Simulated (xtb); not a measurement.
xtb input (GFN1-xTB):

```bash
xtb mol.xyz --gfn 1 --sp --chrg 0 --uhf 0
```
mol.xyz:
```
2

Ga    -0.00000000    -0.00000000    -0.05278277
H      0.00000000     0.00000000     1.63626580
```

Output:

```
-----------------------------------------------------------
     |                   =====================                   |
     |                           x T B                           |
     |                   =====================                   |
     |                         S. Grimme                         |
     |          Mulliken Center for Theoretical Chemistry        |
     |                    University of Bonn                     |
      -----------------------------------------------------------

   xtb is free software: you can redistribute it and/or modify it under
   the terms of the GNU Lesser General Public License as published by
   the Free Software Foundation, either version 3 of the License, or
   (at your option) any later version.

   xtb is distributed in the hope that it will be useful,
   but WITHOUT ANY WARRANTY; without even the implied warranty of
   MERCHANTABILITY or FITNESS FOR A PARTICULAR PURPOSE.  See the
   GNU Lesser General Public License for more details.

   Cite this work as:
   * C. Bannwarth, E. Caldeweyher, S. Ehlert, A. Hansen, P. Pracht,
     J. Seibert, S. Spicher, S. Grimme, WIREs Comput. Mol. Sci., 2020, 11,
     e01493. DOI: 10.1002/wcms.1493

   for GFN2-xTB:
   * C. Bannwarth, S. Ehlert and S. Grimme., J. Chem. Theory Comput., 2019,
     15, 1652-1671. DOI: 10.1021/acs.jctc.8b01176
   for GFN1-xTB:
   * S. Grimme, C. Bannwarth, P. Shushkov, J. Chem. Theory Comput., 2017,
     13, 1989-2009. DOI: 10.1021/acs.jctc.7b00118
   for GFN0-xTB:
   * P. Pracht, E. Caldeweyher, S. Ehlert, S. Grimme, ChemRxiv, 2019, preprint.
     DOI: 10.26434/chemrxiv.8326202.v1
   for GFN-FF:
   * S. Spicher and S. Grimme, Angew. Chem. Int. Ed., 2020, 59, 15665-15673.
     DOI: 10.1002/anie.202004239

   for ALPB and GBSA implicit solvation:
   * S. Ehlert, M. Stahn, S. Spicher, S. Grimme, J. Chem. Theory Comput.,
     2021, 17, 4250-4261. DOI: 10.1021/acs.jctc.1c00471

   for ddCOSMO and CPCM-X implicit solvation:
   * M. Stahn, S. Ehlert, S. Grimme, J. Phys. Chem. A,
     2023, XX, XXXX-XXXX. DOI: 10.1021/acs.jpca.3c04382

   for DFT-D4:
   * E. Caldeweyher, C. Bannwarth and S. Grimme, J. Chem. Phys., 2017,
     147, 034112. DOI: 10.1063/1.4993215
   * E. Caldeweyher, S. Ehlert, A. Hansen, H. Neugebauer, S. Spicher,
     C. Bannwarth and S. Grimme, J. Chem. Phys., 2019, 150, 154122.
     DOI: 10.1063/1.5090222
   * E. Caldeweyher, J.-M. Mewes, S. Ehlert and S. Grimme, Phys. Chem. Chem. Phys.
     2020, 22, 8499-8512. DOI: 10.1039/D0CP00502A

   for sTDA-xTB:
   * S. Grimme and C. Bannwarth, J. Chem. Phys., 2016, 145, 054103.
     DOI: 10.1063/1.4959605

   in the mass-spec context:
   * V. Asgeirsson, C. Bauer and S. Grimme, Chem. Sci., 2017, 8, 4879.
     DOI: 10.1039/c7sc00601b
   * J. Koopman and S. Grimme, ACS Omega 2019, 4, 12, 15120-15133.
     DOI: 10.1021/acsomega.9b02011

   for metadynamics refer to:
   * S. Grimme, J. Chem. Theory Comput., 2019, 155, 2847-2862
     DOI: 10.1021/acs.jctc.9b00143

   for SPH calculations refer to:
   * S. Spicher and S. Grimme, J. Chem. Theory Comput., 2021, 17, 1701-1714
     DOI: 10.1021/acs.jctc.0c01306

   for ONIOM refer to:
   * C. Plett, A. Katbashev, S. Ehlert, S. Grimme, M. Bursch,
     Phys. Chem. Chem. Phys., 2023, 25, 17860-17868. DOI: 10.1039/D3CP02178E

   for DIPRO refer to:
   * J. Kohn, N. Gildemeister, S. Grimme, D. Fazzi, A. Hansen,
     J. Chem. Phys., 2023, just accepted.

   for PTB refer to:
   * S. Grimme, M. Mueller, A. Hansen, J. Chem. Phys., 2023, 158, 124111.
     DOI: 10.1063/5.0137838

   with help from (in alphabetical order)
   P. Atkinson, C. Bannwarth, F. Bohle, G. Brandenburg, E. Caldeweyher
   M. Checinski, S. Dohm, S. Ehlert, S. Ehrlich, I. Gerasimov, C. Hölzer
   A. Katbashev, J. Kohn, J. Koopman, C. Lavigne, S. Lehtola, F. März, M. Müller,
   F. Musil, H. Neugebauer, J. Pisarek, C. Plett, P. Pracht, F. Pultar,
   J. Seibert, P. Shushkov, S. Spicher, M. Stahn, M. Steiner, T. Strunk,
   J. Stückrath, T. Rose, and J. Unsleber

   ID    Z sym.   atoms
    1   31 Ga     1
    2    1 H      2

           -------------------------------------------------
          |                Calculation Setup                |
           -------------------------------------------------

           -------------------------------------------------
          |                 G F N 1 - x T B                 |
           -------------------------------------------------

        Reference                      10.1021/acs.jctc.7b00118
      * Hamiltonian:
        H0-scaling (s, p, d)           1.850000    2.250000    2.000000
        zeta-weighting                 0.000000
      * Dispersion:
        s8                             2.400000
        a1                             0.630000
        a2                             5.000000
        s9                             0.000000
      * Repulsion:
        kExp                           1.500000
        rExp                           1.000000
      * Coulomb:
        alpha                          2.000000
        third order                    atomic
        anisotropic                    false
      * Halogen bond correction:
        rad-scale                      1.300000
        damping                        0.440000

          ...................................................
          :                      SETUP                      :
          :.................................................:
          :  # basis functions                  12          :
          :  # atomic orbitals                  11          :
          :  # shells                            5          :
          :  # electrons                         4          :
          :  # halogen bonds                     0          :
          :  max. iterations                   250          :
          :  Hamiltonian                  GFN1-xTB          :
          :  restarted?                      false          :
          :  GBSA solvation                  false          :
          :  PC potential                    false          :
          :  electronic temp.          300.0000000     K    :
          :  accuracy                    1.0000000          :
          :  -> integral cutoff          0.2500000E+02      :
          :  -> integral neglect         0.1000000E-07      :
          :  -> SCF convergence          0.1000000E-05 Eh   :
          :  -> wf. convergence          0.2000000E-04 e    :
          :  Broyden damping             0.4000000          :
          :  net charge                          0          :
          :  unpaired electrons                  0          :
          ...................................................

 iter      E             dE          RMSdq      gap      omega  full diag
   1     -1.8099711 -0.180997E+01  0.349E+00    5.77       0.0  T
   2     -1.8164465 -0.647540E-02  0.135E+00    5.30       1.0  T
   3     -1.8175291 -0.108265E-02  0.127E-01    4.98       1.0  T
   4     -1.8175275  0.162516E-05  0.117E-01    5.03       1.0  T
   5     -1.8175375 -0.998310E-05  0.358E-03    5.00      19.8  T
   6     -1.8175375 -0.931874E-08  0.424E-04    5.01     166.7  T
   7     -1.8175375 -0.992277E-10  0.394E-06    5.01   17942.2  T
   8     -1.8175375 -0.976996E-14  0.262E-07    5.01  100000.0  T

   *** convergence criteria satisfied after 8 iterations ***

         #    Occupation            Energy/Eh            Energy/eV
      -------------------------------------------------------------
         1        2.0000           -0.5054173             -13.7531
         2        2.0000           -0.3631474              -9.8817 (HOMO)
         3                         -0.1791851              -4.8759 (LUMO)
         4                         -0.1791851              -4.8759
         5                         -0.1003014              -2.7293
         6                         -0.0823427              -2.2407
         7                         -0.0823427              -2.2407
       ...                                ...                  ...
        11                          0.4864771              13.2377
      -------------------------------------------------------------
                  HL-Gap            0.1839623 Eh            5.0059 eV
             Fermi-level           -0.2711663 Eh           -7.3788 eV

 SCC (total)                   0 d,  0 h,  0 min,  0.001 sec
 SCC setup                      ...        0 min,  0.000 sec (  4.751%)
 Dispersion                     ...        0 min,  0.000 sec (  2.098%)
 classical contributions        ...        0 min,  0.000 sec (  1.033%)
 integral evaluation            ...        0 min,  0.000 sec ( 22.548%)
 iterations                     ...        0 min,  0.001 sec ( 49.618%)
 molecular gradient             ...        0 min,  0.000 sec ( 13.012%)
 printout                       ...        0 min,  0.000 sec (  5.747%)

         :::::::::::::::::::::::::::::::::::::::::::::::::::::
         ::                     SUMMARY                     ::
         :::::::::::::::::::::::::::::::::::::::::::::::::::::
         :: total energy              -1.815714145416 Eh    ::
         :: gradient norm              0.030589654505 Eh/a0 ::
         :: HOMO-LUMO gap              5.005870047295 eV    ::
         ::.................................................::
         :: SCC energy                -1.817537474625 Eh    ::
         :: -> electrostatic           0.008706814824 Eh    ::
         :: repulsion energy           0.001977162639 Eh    ::
         :: dispersion energy         -0.000153833429 Eh    ::
         :: halogen bond corr.         0.000000000000 Eh    ::
         :: add. restraining           0.000000000000 Eh    ::
         :: total charge              -0.000000000000 e     ::
         :::::::::::::::::::::::::::::::::::::::::::::::::::::

           -------------------------------------------------
          |                Property Printout                |
           -------------------------------------------------

    * Orbital Energies and Occupations

         #    Occupation            Energy/Eh            Energy/eV
      -------------------------------------------------------------
         1        2.0000           -0.5054173             -13.7531
         2        2.0000           -0.3631474              -9.8817 (HOMO)
         3                         -0.1791851              -4.8759 (LUMO)
         4                         -0.1791851              -4.8759
         5                         -0.1003014              -2.7293
         6                         -0.0823427              -2.2407
         7                         -0.0823427              -2.2407
         8                         -0.0823427              -2.2407
         9                         -0.0823427              -2.2407
        10                          0.0013958               0.0380
        11                          0.4864771              13.2377
      -------------------------------------------------------------
                  HL-Gap            0.1839623 Eh            5.0059 eV
             Fermi-level           -0.2711663 Eh           -7.3788 eV

  Mulliken/CM5 charges         n(s)   n(p)   n(d)
     1Ga    0.25183  0.21156   1.924  0.765  0.059
     2H    -0.25183 -0.21156   1.252  0.000  0.000

Wiberg/Mayer (AO) data.
largest (>0.10) Wiberg bond orders for each atom

 ---------------------------------------------------------------------------
     #   Z sym  total        # sym  WBO       # sym  WBO       # sym  WBO
 ---------------------------------------------------------------------------
     1  31 Ga   0.953 --     2 H    0.953
     2   1 H    0.953 --     1 Ga   0.953
 ---------------------------------------------------------------------------

Topologies differ in total number of bonds
Writing topology from bond orders to xtbtopo.mol

 dipole moment from electron density (au)
Note: The following floating-point exceptions are signalling: IEEE_DENORMAL
normal termination of xtb
     X       Y       Z
  -0.0000   0.0000  -0.9405  total (Debye):    2.390

           -------------------------------------------------
          | TOTAL ENERGY               -1.815714145416 Eh   |
          | GRADIENT NORM               0.030589654505 Eh/α |
          | HOMO-LUMO GAP               5.005870047295 eV   |
           -------------------------------------------------

------------------------------------------------------------------------
------------------------------------------------------------------------
 total:
 SCF:
```
